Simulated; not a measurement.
Reactions of C2H4OSe (`CC(=O)[SeH]`).

Calculated with an electronic-structure code (gas phase, PBE0-D4/def2-TZVP geometries, no zero-point term in ΔE). CBS: MP2 limit from def2 TZ/QZ plus the TZ coupled-cluster correction, frozen cores. This one scheme is used for every species. Double bonds are as drawn, so ΔE can hold a change between cis and trans. DFT in def2-TZVPP. For Se outer-core shells are correlated without core-valence functions, which leaves a few kJ/mol of doubt a bond. Scalar relativity is left out up to krypton. Each species was taken in one conformer, which may not be the lowest.

| reaction | ωB97M-V (kJ/mol) | CCSD(T)/CBS(def2) (kJ/mol) |
| --- | --- | --- |
| `CC(=O)[SeH]` + `N=C=CF` → `N=C=C(F)[SeH]` + `CC=O` | 32 | 35 |
| `CC(=O)[SeH]` + `F[SiH]1CO1` → `F[Si]1([SeH])CO1` + `CC=O` | -69 | -70 |
| `CC(=O)[SeH]` + `[CH3][Zn][F]` → `[F][Zn][CH2][SeH]` + `CC=O` | 52 | 50 |
| `CC(=O)[SeH]` + `C/N=C\[SiH3]` → `C/N=C(\C)[SiH3]` + `O=C[SeH]` | 16 | 16 |

Largest T1 diagnostic: 0.016, for `[CH3][Zn][F]`.

Wall times of runs on species here: PBE0-D4/def2-TZVP vibrational analysis (8 runs), 15 s to 3.1 min each. They ran on 2 to 4 threads of various Arm Neoverse and Intel Xeon processors (where recorded). Some shared hosts; development build.
